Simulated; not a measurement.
# What each rung costs, and what it gives

Saddle point of CH5AlCl2O, singlet (CH₃AlCl₂O ([CH3][O][Al]([Cl])[Cl]) + H₂ → AlHCl₂ ([Cl][AlH][Cl]) + CH₄O ([CH3][OH]) (still joined by a long Al–O bond); bonds formed: Al1–H7, O2–H6; bonds broken: H6–H7; bonds weakened to dative contacts: Al1–O2), PBE0-D4/def2-TZVP structure:

| atom | x (Å) | y (Å) | z (Å) |
| --- | --- | --- | --- |
| Al1 | 0.1286 | 1.1496 | 0.8483 |
| O2 | 0.4662 | -0.4245 | 0.0384 |
| C3 | -0.3712 | -1.3399 | -0.6520 |
| Cl4 | -1.7504 | 1.9289 | 0.3542 |
| Cl5 | 0.8794 | 1.4066 | 2.7753 |
| H6 | 1.0871 | 0.5119 | -0.5094 |
| H7 | 1.3154 | 1.5242 | -0.3842 |
| H8 | -1.0830 | -0.8173 | -1.2957 |
| H9 | 0.2505 | -2.0047 | -1.2526 |
| H10 | -0.9226 | -1.9348 | 0.0774 |

Barriers are electronic and count from the start structure reached by relaxing down the imaginary mode.

Basis: as named in each row; cores frozen in the correlated methods. B3LYP uses VWN-RPA correlation. Extrapolation: Hartree–Fock as exp(−7.88 √X), correlation as X^−2.97.

Times are rough, for one single point on 8 threads of a shared host (AMD EPYC 7R43).

The estimate by CCSD(T) at an estimated basis limit (MP2 extrapolated from triple and quadruple zeta, plus CCSD(T) − MP2 in triple zeta) is 22.43 kcal/mol.

```csv
method,basis,time (s),barrier (kcal/mol),method less estimate
HF,STO-3G,under 1,29.46,7.03
PBE-D4,STO-3G,under 1,8.56,-13.87
SPW92,def2-SVP,under 1,7.22,-15.21
B3LYP-D4,6-31G,under 1,20.29,-2.14
PBE-D4,def2-SVP,under 1,13.11,-9.32
PBE0-D4,def2-SVP,under 1,15.32,-7.11
SPW92,def2-TZVPP,under 1,10.97,-11.46
PBE-D4,def2-TZVPP,1,16.81,-5.61
BLYP-D4,def2-TZVPP,2,20.21,-2.22
B3LYP-D4,def2-TZVPP,2,21.35,-1.08
BHLYP-D4,def2-TZVPP,2,23.82,1.39
PBE0-D4,def2-TZVPP,2,18.78,-3.65
CAM-B3LYP-D4,def2-TZVPP,2,21.18,-1.25
wB97M-V,def2-SVP,2,17.36,-5.07
r2SCAN-D4,def2-TZVPP,2,18.45,-3.98
CCSD(T),def2-SVP,2,19.55,-2.88
r2SCAN0-D4,def2-TZVPP,3,20.07,-2.36
B2PLYP,def2-TZVPP,3,22.01,-0.42
RPA on PBE,def2-TZVPP,3,21.89,-0.54
PBE-QIDH,def2-TZVPP,3,20.78,-1.65
wB97X-V,def2-TZVPP,4,21.61,-0.82
wB97M-V,def2-TZVPP,4,21.95,-0.48
B97M-V,def2-TZVPP,5,19.22,-3.20
MP2,def2-QZVPP,11,22.13,-0.30
CCSD(T),def2-TZVPP,67,22.30,-0.13
```

All methods are single points on the PBE0-D4 structures.

No T1 diagnostic of these runs exceeds 0.011.

Labels in which every atom is bracketed show which atoms are joined, not bond orders.
